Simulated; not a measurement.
Correlation energies from several functionals, in hartree. Species: No [Rn] 5f14 7s2; Hf4+ [Xe] 4f14; Tc+ [Kr] 4d5 5s1; Bi [Hg] 6p3; W71+ [He] 2s1. Calculated with a radial shooting solver on a logarithmic mesh with Libxc functionals: non-relativistic Kohn-Sham, exchange-only B88, spin-polarised, spherical densities, point nucleus. Every spin shell is full or empty, so the densities are truly spherical. Functionals are evaluated on that one density, not self-consistently.

functional       No     Hf4+      Tc+       Bi       W71+
PW92        -10.971  -7.1713  -3.8786  -8.6250   -0.39571
VWN5        -11.013  -7.2014  -3.8966  -8.6602   -0.39625
Chachiyo    -10.860  -7.0923  -3.8216  -8.5306   -0.39306
PBE         -6.6117  -4.1574  -2.1150  -5.0884  -0.058737
PBEsol      -7.3593  -4.6636  -2.4060  -5.6943  -0.077998
LYP         -5.6492  -3.7318  -2.0298  -4.4747  -0.096556
P86         -7.4025  -4.6786  -2.3983  -5.7191   -0.32944
PW91        -7.0693  -4.4722  -2.2929  -5.4574  -0.097318
AM05        -10.391  -6.7440  -3.6040  -8.1337   -0.34652
OP (B88)    -5.5635  -3.6653  -1.9605  -4.3834  -0.092037
revTPSS     -6.6583  -4.1912  -2.1393  -5.1275  -0.059106
SCAN        -6.6869  -4.2038  -2.1168  -5.1205  -0.063487
B95         -8.2679  -5.1859  -2.5549  -6.3061   -0.13993
Tao-Mo      -6.4929  -4.0612  -2.0325  -4.9732  -0.041705

Cost: 5 timed runs behind this took 0.09 to 0.48 s of wall time each (median 0.38 s), on one thread (processor not recorded).
